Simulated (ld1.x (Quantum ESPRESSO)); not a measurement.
**Cutoff test, radium (Ra), TM**

- Element: Ra (Z = 88)
- Generator: ld1.x (Quantum ESPRESSO) 7.5
- Type: norm-conserving Troullier–Martins (Kleinman–Bylander form)
- Functional: PBEsol
- Relativity: scalar-relativistic
- Frozen core: [Rn]
- Valence charge: 2
- Reference configuration: 6d0 7s2 7p0
- Partial waves: 7s (bound): rc 3.50 bohr; 7p (bound, empty): rc 4.20 bohr; 6d (bound, empty): rc 3.70 bohr
- Local potential: all-electron potential smoothed inside 2.70 bohr (lloc = -1)
- Core correction: Bessel-smoothed model core, default radius (core density twice the valence density)

The pseudo-atom Hamiltonian at the reference potential is diagonalised in spherical Bessel functions j_l(qr) that vanish at 20 bohr, with q² up to the cutoff. All-electron valence levels (Ry): 7s -0.2430, 7p -0.0727, 6d -0.0975.

Question: How do the lowest levels (Ry) of each channel move with the cutoff, and are there ghosts?

Answer:

```csv
cutoff (Ry),s #1,s #2,s #3,p #1,p #2,d #1,d #2,f #1,Σ f·Δε (mRy)
8,-2.6080,-0.2427,0.0048,-0.6823,-0.0725,-0.0974,0.0508,0.0858,0.6
10,-2.6686,-0.2428,0.0047,-0.7433,-0.0725,-0.0975,0.0508,0.0858,0.5
12,-2.6906,-0.2429,0.0046,-0.7722,-0.0725,-0.0975,0.0508,0.0858,0.2
400,-2.7060,-0.2430,0.0046,-0.7981,-0.0726,-0.0975,0.0508,0.0858,0.0
```

Result: ghost states, extra bound levels that the all-electron valence spectrum of the same l lacks: s at -36.8 eV, p at -10.9 eV (a true bound ghost makes a file unfit for plane-wave use); 10 mRy is reached at 6 Ry and 1 mRy at 8 Ry.

Cost: the calculation behind this took 1.6 s of wall time on one thread (processor not recorded).
